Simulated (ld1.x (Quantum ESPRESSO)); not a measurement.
Pseudopotential generation for aluminium: PAW, PBE, scalar-relativistic.

- Element: Al
- Generator: ld1.x (Quantum ESPRESSO) 7.5
- Type: PAW
- Functional: PBE
- Relativity: scalar-relativistic
- Frozen core: [Ne]
- Valence charge: 3
- Reference configuration: 3s2 3p0.5 (charge +0.5)
- Partial waves: 3s (bound): rcut 0.65, rcutus 0.70 bohr; 3s channel at -0.15 Ry: rcut 0.65, rcutus 0.70 bohr; 3p (bound): rcut 2.55, rcutus 2.80 bohr; 3p channel at 0.25 Ry: rcut 2.55, rcutus 2.80 bohr
- Local potential: all-electron potential smoothed inside 1.90 bohr (lloc = -1)
- Core correction: Bessel-smoothed model core, default radius (core density twice the valence density)
- Augmentation charge: PSQ, inside the norm-conserving radii

All-electron outer shells of the reference configuration (PBE, scalar-relativistic, ld1.x):

```
shell  level (eV)  outermost node (bohr)  outermost maximum (bohr)
   3s      -11.09                   0.80                      2.06
   3p       -5.70                   0.81                      2.52
```

(1) Does this generation succeed?

## Answers

(1) No. ld1.x (Quantum ESPRESSO) 7.5 stopped with "run_pseudo: Errors in PS-KS equation": the pseudo-atom solver did not find the valence states with the expected number of nodes, which is the usual sign of a ghost state. The 3s radius of 0.70 bohr lies inside the outermost node of the all-electron wave at 0.80 bohr. Before that it printed "Warning: n=1, l=0 expected 0 nodes, found 1".

Timing: the run behind this lasted 0.39 s of wall time on one thread (processor not recorded).
